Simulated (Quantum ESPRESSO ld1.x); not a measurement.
Pa2+, 89 electrons, occupied as [Rn] 5f2 6d1 (the NIST ground configuration). Method: Dirac Kohn-Sham, revPBE, spin-unpolarised, spherical densities, point nucleus; open shells are shared between the two j in proportion to 2j + 1; computed with ld1.x of Quantum ESPRESSO 7.5.

Spin-orbit splittings of the eigenvalues, e(l+1/2) - e(l-1/2), with zeta = 2 splitting/(2l+1) and mean radii in bohr:

shell  occ.  splitting (eV)  zeta (eV)  <r> j=l-1/2  <r> j=l+1/2
2p        6            3627       2418      0.04660      0.05670
3p        6           833.4      555.6       0.1406       0.1588
3d       10           170.0      67.98       0.1370       0.1424
4p        6           216.0      144.0       0.3242       0.3605
4d       10           39.82      15.93       0.3579       0.3688
4f       14           10.26      2.933       0.3597       0.3651
5p        6           50.20      33.47       0.7118       0.7909
5d       10           7.401      2.961       0.8915       0.9199
5f        2          0.7227     0.2065        1.524        1.567
6p        6           8.211      5.474        1.691        1.914
6d        1          0.6454     0.2582        2.748        2.856

Time and hardware: the run behind this took 2.7 s of wall time on one thread (processor not recorded).
